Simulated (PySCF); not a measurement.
Several orderings of computed values.

Species are written as SMILES; each is one conformer at its optimised geometry, gas phase, non-relativistic unless stated; the electronic structure was computed with PySCF and density fitting.

Dipoles, sizes and rotational constants follow the conformer. The torsions of the flexible species, by atom-mapped SMILES:
- `[CH2:1]=[CH:2][C:3]=[CH:4][CH:5]=[C:6]1[CH2:7][CH2:8]1`: C3–C4–C5–C6 180°
- `[H]/[C:1]=[CH:2]\[CH2:3]/[CH:4]=[CH:5]\[C:6]#[C:7][CH3:8]`: C1–C2–C3–C4 115°, C2–C3–C4–C5 87°
- `[CH2:1][CH2:2][CH2:3][C:4]#[C:5][C:6]#[C:7][CH3:8]`: C1–C2–C3–C4 179°
- `[CH3:1][O:2][CH2:3][CH2:4][CH:5][OH:6]`: C1–O2–C3–C4 180°, O2–C3–C4–C5 67°, C3–C4–C5–O6 -54°, H–O6–C5–C4 16°
- `[H]/[C:1]=[C:2](/[CH3:3])[C:4]1=[CH:5][C@@H:6]1[CH:7]=[CH2:8]`: C1–C2–C4–C5 174°, C5–C6–C7–C8 150°
- `[CH:1]=[C:2]=[C:3]([CH3:4])[CH2:5][C:6]#[C:7][CH3:8]`: C2–C3–C5–C6 -103°

The conformers of `[NH]C[SiH]1NCCN1` [doublet state] aren't listed.

**Question.** Rank by isotropic g value, lowest first (unrestricted B3LYP/pcH-1, mean-field spin–orbit at GFN2-xTB geometries).
A. `COCC[CH]O` [radical]
B. `[CH2]CCC#CC#CC` [radical]
C. `C1[C](C)CC1C` [radical]
D. `[H]/[C]=C\C/C=C\C#CC` [radical]
E. `[NH]C[SiH]1NCCN1` [radical]
F. `C=C[C]=CC=C1CC1` [radical]

**Answer.** D (2.00222), F (2.00239), B (2.00257), C (2.00269), A (2.00322), E (2.00418).

**Question.** Rank by smallest rotational constant, lowest first (GFN2-xTB).
A. `[H]/[C]=C(/C)C1=C[C@@H]1C=C` [radical]
B. `C=C[C]=CC=C1CC1` [radical]
C. `C(=C(C)CC#CC)=[CH]` [radical]
D. `[H]/[C]=C\C/C=C\C#CC` [radical]

**Answer.** B (0.690 GHz), D (0.859 GHz), C (0.917 GHz), A (1.008 GHz).

Time and hardware: 8 timed runs behind this (inputs of 15 to 17 atoms) needed 39 to 86 s of wall time each (median 76 s), on one thread of various Arm Neoverse and Intel Xeon processors. The hosts were shared, so the times are rough.
